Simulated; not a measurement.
The numbers below are computed, except where a source is named.
Question: Ionisation of Ra+, [Rn] 7s1, to Ra2+, [Rn], under several functionals. Dirac Kohn-Sham, spin-unpolarised, spherical densities, finite nucleus; a radial shooting solver on a logarithmic mesh with Libxc functionals. The NIST Atomic Spectra Database gives 10.147 eV (measured). Rank these functionals by the error of their Delta-SCF ionisation energy: exchange-only PBE; RPBE; exchange-only LDA; BLYP; LDA (Slater exchange, Perdew-Wang correlation); HCTH/407; PW91; AM05.

Answer: From best to worst: PW91 10.165 eV (+0.018); BLYP 10.189 eV (+0.042); RPBE 10.078 eV (-0.069); AM05 10.019 eV (-0.128); LDA (Slater exchange, Perdew-Wang correlation) 10.329 eV (+0.182); HCTH/407 10.354 eV (+0.206); exchange-only PBE 9.746 eV (-0.402); exchange-only LDA 9.487 eV (-0.660). Spin polarisation and multiplet splitting are left out, so open shells lie too high by an amount that depends on their filling.

Beside tabulated values, note that spin-unpolarised runs miss the spin-polarisation part of the exchange energy of open shells.

Timing: 16 timed runs behind this took 0.18 to 0.23 s of wall time each (median 0.21 s), on one thread (processor not recorded).
